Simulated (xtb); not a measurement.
xtb input (GFN1-xTB):

```bash
xtb mol.xyz --gfn 1 --sp --chrg 1 --uhf 0
```
mol.xyz:
```
11

C      0.00751336     1.37087273     0.17539980
C     -1.14438497     0.35348504     0.23860383
S     -0.00513306    -1.04373398    -0.26528146
C      1.14640594     0.33962309     0.24881721
H      0.00839729     2.10697436     0.97620320
H      0.01493500     1.89327114    -0.78020484
H     -1.99362645     0.46471405    -0.42827414
H     -1.47835350     0.10685418     1.24474232
H      2.00284367     0.44053075    -0.41045608
H      1.46838097     0.08902300     1.25788018
H      0.00234600    -0.78550894    -1.59231227
```

End of the output:

```
         :::::::::::::::::::::::::::::::::::::::::::::::::::::
         ::                     SUMMARY                     ::
         :::::::::::::::::::::::::::::::::::::::::::::::::::::
         :: total energy             -13.321055481977 Eh    ::
         :: gradient norm              0.028543692799 Eh/a0 ::
         :: HOMO-LUMO gap              5.170398513074 eV    ::
         ::.................................................::
         :: SCC energy               -13.460816541241 Eh    ::
         :: -> electrostatic           0.120936011318 Eh    ::
         :: repulsion energy           0.143397840086 Eh    ::
         :: dispersion energy         -0.003636780822 Eh    ::
         :: halogen bond corr.         0.000000000000 Eh    ::
         :: add. restraining           0.000000000000 Eh    ::
         :: total charge               1.000000000000 e     ::
         :::::::::::::::::::::::::::::::::::::::::::::::::::::

           -------------------------------------------------
          |                Property Printout                |
           -------------------------------------------------

    * Orbital Energies and Occupations

         #    Occupation            Energy/Eh            Energy/eV
      -------------------------------------------------------------
         1        2.0000           -1.1802561             -32.1164
         2        2.0000           -0.8904209             -24.2296
         3        2.0000           -0.8628957             -23.4806
         4        2.0000           -0.8320812             -22.6421
         5        2.0000           -0.8103381             -22.0504
         6        2.0000           -0.7869855             -21.4150
         7        2.0000           -0.7652168             -20.8226
         8        2.0000           -0.7628350             -20.7578
         9        2.0000           -0.7450422             -20.2736
        10        2.0000           -0.7082055             -19.2713
        11        2.0000           -0.6991441             -19.0247
        12        2.0000           -0.6936879             -18.8762 (HOMO)
        13                         -0.5036793             -13.7058 (LUMO)
        14                         -0.4556304             -12.3983
        15                         -0.3888592             -10.5814
        16                         -0.3397885              -9.2461
Note: The following floating-point exceptions are signalling: IEEE_DENORMAL
normal termination of xtb
        17                         -0.3356380              -9.1332
        18                         -0.3347605              -9.1093
        19                         -0.3210737              -8.7369
        20                         -0.3140113              -8.5447
        21                         -0.3009599              -8.1895
        22                         -0.2876116              -7.8263
        23                         -0.2686456              -7.3102
       ...                                ...                  ...
        35                          0.2127116               5.7882
      -------------------------------------------------------------
                  HL-Gap            0.1900086 Eh            5.1704 eV
             Fermi-level           -0.5986836 Eh          -16.2910 eV

  Mulliken/CM5 charges         n(s)   n(p)   n(d)
     1C    -0.05311 -0.15828   1.045  3.008  0.000
     2C     0.05079 -0.04447   1.072  2.877  0.000
     3S     0.11943  0.01602   1.935  3.931  0.015
     4C     0.05079 -0.04447   1.072  2.877  0.000
     5H     0.09869  0.15292   0.901  0.000  0.000
     6H     0.07949  0.13494   0.921  0.000  0.000
     7H     0.10018  0.15496   0.900  0.000  0.000
     8H     0.10362  0.15984   0.896  0.000  0.000
     9H     0.10018  0.15496   0.900  0.000  0.000
    10H     0.10362  0.15984   0.896  0.000  0.000
    11H     0.24630  0.31374   0.754  0.000  0.000

Wiberg/Mayer (AO) data.
largest (>0.10) Wiberg bond orders for each atom

 ---------------------------------------------------------------------------
     #   Z sym  total        # sym  WBO       # sym  WBO       # sym  WBO
 ---------------------------------------------------------------------------
     1   6 C    3.980 --     2 C    1.014     4 C    1.014     6 H    0.976
                             5 H    0.968
     2   6 C    3.882 --     1 C    1.014     7 H    0.975     8 H    0.972
                             3 S    0.910
     3  16 S    2.770 --    11 H    0.919     2 C    0.910     4 C    0.910
     4   6 C    3.882 --     1 C    1.014     9 H    0.975    10 H    0.972
                             3 S    0.910
     5   1 H    0.991 --     1 C    0.968
     6   1 H    0.995 --     1 C    0.976
     7   1 H    0.992 --     2 C    0.975
     8   1 H    0.992 --     2 C    0.972
     9   1 H    0.992 --     4 C    0.975
    10   1 H    0.992 --     4 C    0.972
    11   1 H    0.945 --     3 S    0.919
 ---------------------------------------------------------------------------

Topologies differ in total number of bonds
Writing topology from bond orders to xtbtopo.mol

 dipole moment from electron density (au)
     X       Y       Z
   0.0021  -0.0262  -0.5060  total (Debye):    1.288

           -------------------------------------------------
          | TOTAL ENERGY              -13.321055481977 Eh   |
          | GRADIENT NORM               0.028543692799 Eh/α |
          | HOMO-LUMO GAP               5.170398513074 eV   |
           -------------------------------------------------

------------------------------------------------------------------------
------------------------------------------------------------------------
 total:
 SCF:
```
